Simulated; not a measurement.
Basis sets compared for Nb(CH2)(SMe)3 (C4H11NbS3). The state is a singlet with charge 0. Geometry PBE-D4/def2-SVP. The program on 2 threads of AMD EPYC 7R13 on a shared host and a share (18 GiB) of an NVIDIA H100 80GB HBM3; times are rough, and most runs start from earlier orbitals.

```tsv
atom	x (Å)	y (Å)	z (Å)
Nb1	0.717	-0.269	0.090
C2	1.498	0.541	1.622
H3	1.879	1.398	0.987
H4	1.775	0.610	2.687
S5	2.327	-0.141	-1.629
C6	1.277	-0.798	-2.997
H7	0.438	-1.418	-2.619
H8	1.916	-1.436	-3.639
H9	0.873	0.045	-3.590
S10	-1.165	1.053	-0.445
C11	-1.154	2.678	0.407
H12	-0.930	2.545	1.481
H13	-2.153	3.140	0.282
H14	-0.394	3.336	-0.057
S15	-0.069	-2.476	0.430
C16	-1.494	-2.226	1.577
H17	-1.139	-1.916	2.577
H18	-2.014	-3.199	1.662
H19	-2.189	-1.465	1.173
```

In the def2 sets Nb takes a core potential; there is no spin–orbit coupling. HSE06 is defined as in plane-wave codes, on full-range PBE exchange. The restricted singlet is unstable towards broken spin symmetry in Hartree–Fock (as tested in another run); at PBE-D4/def2-SVP, PBE-D4/def2-TZVPD, PBE0-D4/def2-SVP, PBE0-D4/def2-TZVP and others this wasn't settled.

Binding counts from free atoms (Nb sextet, C triplet, H doublet, S triplet) in the same basis, without a counterpoise term.

| level | functions | energy (Eh) | HOMO (eV) | LUMO (eV) | binding per atom (eV) | wall time |
| --- | --- | --- | --- | --- | --- | --- |
| PBE-D4/def2-SVP | 196 | -1409.4970 | -5.63 | -2.72 | 3.98 | 6.5 s |
| PBE-D4/def2-TZVP | 341 | -1410.1036 | -5.67 | -2.82 | 3.97 | 4.4 s |
| PBE0-D4/def2-SVP | 196 | -1409.5744 | -6.80 | -2.06 | 3.88 | 6.5 s |
| PBE0-D4/def2-TZVP (with forces) | 341 | -1410.1731 | -6.79 | -2.11 | 3.87 | 7 s |
| HSE06-D4/def2-TZVP | 341 | -1410.1399 | -6.39 | -2.48 | 3.87 | 5.5 s |

(1) Estimate the rows for PBE-D4/def2-TZVPD, PBE0-D4/def2-TZVPD, HSE06-D4/def2-TZVPD.

## Answers

(1) 
```tsv
level	functions	energy (Eh)	HOMO (eV)	LUMO (eV)	binding per atom (eV)	wall time
PBE-D4/def2-TZVPD	425	-1410.1059	-5.70	-2.86	3.97	6 s
PBE0-D4/def2-TZVPD	425	-1410.1751	-6.80	-2.14	3.87	5.5 s
HSE06-D4/def2-TZVPD	425	-1410.1419	-6.40	-2.51	3.87	7 s
```
